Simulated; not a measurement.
Program: an electronic-structure code.

Input file:

```yaml
crystal:
  periodic: [false, false, false]
  atoms:
    - { symbol: Si, position_ang: [0.4683, 0.77, -1.2425] }
    - { symbol: O, position_ang: [-0.63, -0.4296, -0.6862] }
    - { symbol: B, position_ang: [-0.0692, -0.8933, 0.5545] }
    - { symbol: Te, position_ang: [-0.6422, -0.0451, 2.4985] }
    - { symbol: H, position_ang: [-0.0984, 1.3295, -2.5443] }
    - { symbol: H, position_ang: [0.4761, 1.9341, -0.2827] }
    - { symbol: H, position_ang: [1.798, 0.2797, -1.4789] }
    - { symbol: H, position_ang: [0.7715, -1.775, 0.5538] }
    - { symbol: H, position_ang: [-1.9855, -1.2165, 2.6106] }
basis:
  gaussian: { orbitals: def2-SVPD }
hamiltonian:
  xc: hf
neb:
  order_check: false
  images: 5
  f_tol: 0.05
  max_iterations: 8
  initial_path: idpp
  final_atoms:
    - { symbol: Si, position_ang: [0.4683, 0.77, -1.2425] }
    - { symbol: O, position_ang: [-0.63, -0.4296, -0.6862] }
    - { symbol: B, position_ang: [-0.0692, -0.8933, 0.5545] }
    - { symbol: Te, position_ang: [1.42395, -2.50233, 0.64622] }
    - { symbol: H, position_ang: [-0.0984, 1.3295, -2.5443] }
    - { symbol: H, position_ang: [0.4761, 1.9341, -0.2827] }
    - { symbol: H, position_ang: [1.798, 0.2797, -1.4789] }
    - { symbol: H, position_ang: [-0.43312, -0.40583, 1.61001] }
    - { symbol: H, position_ang: [2.72873, -1.29908, 0.44889] }
  n_images: 5
```

Run as:

```bash
$ dft run input.yaml --threads 2 --pin off --max-ram 3072MiB --backend cpu --events-out ev --progress --plain --runs-dir out
```

**Question.** What happens when this is run?

**Answer.** The input was rejected before any iteration.

```
Error: YAML parse error: error: line 33 column 3: unknown field `n_images`, expected one of images, spring, climbing, order_check, relax_end_points, f_tol, exx_force_gate, max_iterations, max_displacement, density_extrapolation, optimiser, initial_path, freeze_fraction, magnetization_jump, magnetization_bend, levels_near_fermi, parallel_images, constraints, final_atoms
  --> <input>:33:3
   |
31 |     - { symbol: H, position_ang: [-0.43312, -0.40583, 1.61001] }
32 |     - { symbol: H, position_ang: [2.72873, -1.29908, 0.44889] }
33 |   n_images: 5
   |   ^ unknown field `n_images`, expected one of images, spring, climbing, order_check, relax_end_points, f_tol, exx_force_gate, max_iterations, max_displacement, density_extrapolation, optimiser, initial_path, freeze_fraction, magnetization_jump, magnetization_bend, levels_near_fermi, parallel_images, constraints, final_atoms
```

Time and hardware: the run behind this (9 atoms in its input) lasted 0.02 s of wall time on 2 threads of Arm Neoverse V2. The host was shared, so the time is rough. The program was a development build.
